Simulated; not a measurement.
Exchange energies: the exact (Fock) value of the Kohn-Sham orbitals and density-functional approximations, as 100 (|E| - |E exact|)/|E exact|, negative where the magnitude is too small. Species: Bi3+ [Hg]; Ag [Kr] 4d10 5s1; As [Ar] 3d10 4s2 4p3; Eu [Xe] 4f7 6s2. Method: non-relativistic Kohn-Sham, exchange-only LDA, spin-polarised, spherical densities, point nucleus; computed with a radial shooting solver on a logarithmic mesh with Libxc functionals. Every spin shell is full or empty, so the densities are truly spherical. Functionals are evaluated on that one density, not self-consistently.

| functional | Bi3+ | Ag | As | Eu |
|---|---|---|---|---|
| exact (hartree) | -365.185 | -143.705 | -81.2572 | -230.132 |
| LDA | -3.75 | -4.91 | -5.59 | -4.19 |
| PBEsol | -1.78 | -2.25 | -2.46 | -1.88 |
| revPBE | -0.26 | -0.22 | -0.07 | -0.12 |
| RPBE | -0.23 | -0.17 | 0.00 | -0.08 |
| AM05 | -3.56 | -4.56 | -5.11 | -3.93 |
| APBE | +0.23 | +0.39 | +0.60 | +0.44 |
| TPSS | -0.44 | -0.21 | +0.07 | -0.22 |
| revTPSS | -0.91 | -0.85 | -0.65 | -0.78 |
| r2SCAN | -0.19 | -0.05 | +0.08 | -0.04 |
| MS2 | -0.67 | -0.52 | -0.29 | -0.50 |
| Tao-Mo | -0.84 | -0.74 | -0.51 | -0.69 |
| TASK | -1.79 | -2.25 | -2.43 | -1.99 |

Time and hardware: 4 timed runs behind this took 0.15 to 0.32 s of wall time each, on one thread (processor not recorded).
